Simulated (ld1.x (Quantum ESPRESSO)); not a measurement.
# Configuration tests for gold (Au) (TM)

Au (Z = 79), norm-conserving Troullier–Martins (Kleinman–Bylander form), made with ld1.x (Quantum ESPRESSO) 7.5 (revPBE, scalar-relativistic). Core [Kr] 4d10 4f14, reference 5s2 5p6 5d10 6s1 6p0. Waves: 5s (bound): rc 1.40 bohr; 5d (bound): rc 1.85 bohr; 5p (bound): rc 1.70 bohr. Local part: the p channel. Core correction: Bessel-smoothed model core inside 1.45 bohr.

Occupied shells without a wave of their own: 6s. They enter only through the test configuration that unscreens the potential, and ld1.x also counts them in the model core charge.

Energies are relative to the spin-unpolarised reference configuration 5s2 5p6 5d10 6s1 6p0; without spin polarisation the order of configurations can differ from experiment.

ld1.x takes every shell without a wave as core, so the model core holds the 6s electrons as well and exchange and correlation see them twice. This cancels in the reference configuration, but the file is broken for other ones, and its errors say nothing about a proper core correction.

```
 valence configuration  charge  ΔE all-electron (eV)  error AE − PS (meV)
  5s2 5p6 5d10 6s0 6p0      +1                 9.281                 +388
   5s2 5p6 5d9 6s0 6p0      +2                30.404                 +479
   5s2 5p6 5d8 6s0 6p0      +3                64.200                 +555
5s2 5p6 5d10 6s0.5 6p0    +0.5                 3.713                 +183
   5s2 5p6 5d7 6s0 6p0      +4               111.835                 +618
  5s2 5p6 5d10 6s0 6p1       0                 5.219                 +545
   5s2 5p6 5d9 6s2 6p0       0                 1.731                 -416
```

Note: ghost state, extra bound levels that the all-electron valence spectrum of the same l lacks: s at -23237.5 eV. A true bound ghost makes a file unfit for plane-wave use. The potential misses its own reference levels by up to 0.3 eV.

Time and hardware: the run behind this took 2.5 s (wall time) on one thread (processor not recorded).
